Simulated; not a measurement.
Consider the ligand exchange at the Al–O bond: `C[Si](F)(F)[O][AlH2]` + `NC#C[SiH3]` → `[AlH2][NH]C#C[SiH3]` + `C[Si](O)(F)F`.

Gas-phase electronic energies from the program, PBE0-D4/def2-TZVP geometries. CCSD(T)/CBS is the MP2 limit (def2-TZVPP, def2-QZVPP) plus CCSD(T) − MP2 in def2-TZVPP, frozen cores. Functionals use def2-TZVPP. Each species was taken in one conformer, which may not be the lowest.

| level | ΔE (kJ/mol) |
| --- | --- |
| PBE0-D4 | 52.7 |
| SCS-MP2/def2-TZVPP | 56.3 |

(1) What does CCSD(T)/CBS give? (Estimate.)

Largest T1 diagnostic among the species: 0.014.

## Answers

(1) The program gave: +55.5 kJ/mol. The listed levels differ from it by -2.8, 0.8 kJ/mol.

In def2-TZVPP, CCSD(T) changes the Hartree–Fock value by −13.3 kJ/mol (the triples alone add −2.6 kJ/mol) and MP2 changes it by −14.8 kJ/mol. From PBE to PBE0 (25 % exact exchange), in def2-TZVPP and without D4, ΔE moves by +4.0 kJ/mol.

CCSD(T)/CBS has its own doubt, a few kJ/mol and more with outer-core shells, so smaller differences from it don't rank the levels.

Wall times of runs on species here (9 to 11 atoms): PBE0-D4/def2-TZVPP single point (4 runs), 1.5 to 3 s each; PBE0-D4/def2-TZVP vibrational analysis (3 runs), 72 s to 2.5 min each. They ran on 2 to 4 threads of various AMD EPYC and Arm Neoverse processors. The hosts were shared, so the times are rough. The program was a development build.
